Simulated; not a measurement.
Task: Db14+, configuration [Rn] 5f5. Method: scalar-relativistic Kohn-Sham, PBEsol, spin-polarised, spherical densities, finite nucleus; open shells are filled with parallel spins first (spin-orbit coupling, left out, can overturn this in heavy ions); Fermi nuclear charge, rms radius 5.96 fm (estimated from 0.836 A^(1/3) + 0.57 fm); computed with a radial shooting solver on a logarithmic mesh with Libxc functionals. Some entries of the table are withheld. Estimate them.

orbital  occ.  eigenvalue (Ry)  <r^2> (bohr^2)  r(max) (bohr)
1s down     1        -11897.71       0.0001757       0.006216
1s up       1        -11897.71       0.0001757       0.006216
2s up       1        -2366.055        0.002577        0.03881
2s down     1        -2366.050        0.002577        0.03881
2p up       3        -1859.652        0.002516        0.03477
2p down     3        -1859.646        0.002516        0.03477
3s up       1        -638.6193         0.01661         0.1112
3s down     1        -638.5228         0.01661         0.1112
3p up       3        -502.0131         0.01901         0.1176
3p down     3        -501.9086         0.01901         0.1176
3d up       5        -407.2019         0.01607        0.09691
3d down     5        -407.1170         0.01606        0.09690
4s up       1        -191.1223         0.07459         0.2462
4s down     1        -191.0589         0.07460         0.2462
4p up       3        -146.6999         0.09109         0.2701
4p down     3        -146.6445         0.09106         0.2702
4d up       5        -110.5593         0.09812         0.2725
4d down     5        -110.4961         0.09805         0.2725
4f up       7        -75.31185         0.09039         0.2309
4f down     7        -75.21678         0.09031         0.2310
5s up       1        -62.14111          0.2917         0.4945
5s down     1        -61.86357          0.2907         0.4939
5p up       3        -47.37407          0.3753         0.5564
5p down     3        -47.03970          0.3744         0.5556
5d up       5              (1)          0.4729            (2)
5d down     5              (3)          0.4729            (4)
6s up       1        -24.54023           1.071         0.9559
6s down     1        -24.29860           1.081         0.9588
5f up       5        -21.74044             (5)         0.6767
5f down     0        -21.39471             (6)         0.6760
6p up       3        -19.69859           1.420          1.100
6p down     3        -19.53119           1.436          1.105

Result: 
(1) 5d up eigenvalue (Ry): -34.25777
(2) 5d up r(max) (bohr): 0.6107
(3) 5d down eigenvalue (Ry): -33.90091
(4) 5d down r(max) (bohr): 0.6097
(5) 5f up <r^2> (bohr^2): 0.6454
(6) 5f down <r^2> (bohr^2): 0.6509

The run behind this took 0.31 s (wall time) on one thread (processor not recorded).
